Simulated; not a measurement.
Numerical settings for neutral hassium, [Rn] 5f14 6d6 7s2. Calculated with a radial shooting solver on a logarithmic mesh with Libxc functionals: scalar-relativistic Kohn-Sham, SCAN, spin-unpolarised, spherical densities, finite nucleus; meta-GGA in the generalised Kohn-Sham scheme; Fermi nuclear charge, rms radius 5.97 fm (estimated from 0.836 A^(1/3) + 0.57 fm). The defaults (mesh step 0.008 in ln r, mesh end at 40 bohr or more with all orbitals vanishing there, Anderson mixing 0.5 over 9 steps, residual threshold near 1e-9 with the energy settled to 1e-9 hartree or 1e-11 of itself, here a cap of 92 iterations) give E = -42531.508 hartree and 6d at -5.381 eV in 12 iterations. Times are rough (one thread of a shared host). Changes against that run (0 stands for a change within the tolerance of the run):

setting,iterations,converged,E (mhartree),e(6d) (meV),CPU (s)
mesh step in ln r 0.02,12,yes,+9.41,-0.0152,0.07
mesh step in ln r 0.05,12,yes,-75.3,-0.0802,0.04
mesh step in ln r 0.03,12,yes,+88,-0.0848,0.05
mesh end (bohr) 5,12,yes,+123,+2.32e+03,0.15
mesh end (bohr) 12,12,yes,+0.0134,+0.693,0.16
residual threshold 1e-16,92,no,0,-0.0131,0.48
residual threshold 1e-13,27,yes,0,-0.0131,0.25
mixing 1.5,12,yes,0,-0.0711,0.17
"linear mixing, mixing 0.8",92,no,+9.41e+04,-1.45e+04,2.1
"linear mixing, mixing 0.05",92,no,+4.54,-21.3,1.1
mixing history 2,16,yes,-0.00159,0,0.21
iteration cap 2,2,no,+611,-7.39e+03,0.04

Settings that end as converged yet miss the energy by more than 1 mhartree: mesh step in ln r 0.02 (+0.00941 hartree); mesh step in ln r 0.05 (-0.0753 hartree); mesh step in ln r 0.03 (+0.088 hartree); mesh end (bohr) 5 (+0.123 hartree). A mesh that ends early acts as a hard wall.

Hardware used for the timed runs behind this: one thread of Arm Neoverse V2. The machines were shared with other jobs.
